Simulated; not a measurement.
Species: Tc. Configuration: [Ar] 3d10 4s2 4p5.5 4d5.5 5s2 (fractional occupations, a model configuration). Method: scalar-relativistic Kohn-Sham, revPBE, spin-polarised, spherical densities, point nucleus; open shells are filled with parallel spins first (spin-orbit coupling, left out, can overturn this in heavy ions); computed with a radial shooting solver on a logarithmic mesh with Libxc functionals.

Unscreened Slater integrals over Kohn-Sham orbitals (cm^-1). They are taken over the spin-up orbitals.

integral    value
F0(5s,5s)   62222
F0(5s,4d)   75718
G2(5s,4d)   14725
F0(5s,4p)   79231
G1(5s,4p)  4943.7
F0(4d,4d)  120650
F2(4d,4d)   59492
F4(4d,4d)   38570
F0(4d,4p)  139250
F2(4d,4p)   66923
G1(4d,4p)   82822
G3(4d,4p)   50359
F0(4p,4p)  168820
F2(4p,4p)   88785

Derived for the open shells (J is the average intra-shell exchange parameter used in DFT+U). 4p: J = F2/5 = 17760 cm^-1. 4d: Racah B = F2/49 - 5 F4/441 = 776.8 cm^-1, C = 35 F4/441 = 3061 cm^-1, C/B = 3.94, F4/F2 = 0.648, J = (F2 + F4)/14 = 7004 cm^-1.

The run behind this took 0.31 s of wall time on one thread (processor not recorded).
